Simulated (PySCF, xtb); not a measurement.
B(Cl)(OH)2(NH3) (BClH5NO2), SMILES N.OB(Cl)O (of its parts, which are bonded in the computed structure), neutral, multiplicity 1.

GFN2-xTB (xtb 6.7.1) at its own geometry gives an orbital gap of 7.88 eV and a dipole moment of 7.23 D.

The structure is a stationary point at B3LYP-D3(BJ)/def2-SVP. The structure was generated by enumeration; whether it is a known compound was not checked. One conformer was computed; it need not be the lowest.

Problem. What does M06-2X/def2-TZVP in PySCF give? (The exact figures need the calculation; the answer reports its results.)

Solution. gap 9.87 eV (levels -9.20 and 0.66 eV), dipole 4.22 D.
